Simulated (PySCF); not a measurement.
Computed, not measured: PySCF, delta-SCF UKS SCAN, pcX-2 on the ionised atom, pcseg-1 elsewhere, spin-free X2C. Geometries: PBE0-D3(BJ)/def2-SVP; isolated species, one conformer each. Kα1 is taken as the energy difference of the 1s-hole and 2p3/2-hole states at the ground state's geometry. Spin–orbit and ligand-field terms were added within each 2p shell after the spin-free SCF.

```csv
site,P 2p3/2 (eV)
phosphorus in `C=C[P@@](C)(=[Se])C(C)C`,137.32
phosphorus in `C=C(C)PCCCC`,135.87
phosphorus in `C=CP(C)(C)(C)C=C`,136.94
phosphorus in `CCCP1CC(C)C1`,135.55
```

**Question.** What are the P 1s binding energies, and the Kα1 emission energies that follow?

**Answer.** 
```tsv
site	bonded to	1s (eV)	2p3/2 (eV)	Kα1 = 1s − 2p3/2 (eV)
phosphorus in `CCCP1CC(C)C1`	3 C	2149.14	135.55	2013.59
phosphorus in `C=C(C)PCCCC`	2 C and H	2149.45	135.87	2013.58
phosphorus in `C=CP(C)(C)(C)C=C`	5 C	2151.01	136.94	2014.07
phosphorus in `C=C[P@@](C)(=[Se])C(C)C`	Se (double bond) and 3 C	2151.13	137.32	2013.81
```

Ranges: 1s 1.99 eV, 2p3/2 1.77 eV, Kα1 0.49 eV. A straight-line fit of 1s on 2p3/2 has slope 1.21.

Cost: 4 timed runs behind this (inputs of 21 to 23 atoms) needed 2.7 to 3.3 min of wall time each, on one thread of various Arm Neoverse and Intel Xeon processors. The hosts were shared with other jobs.
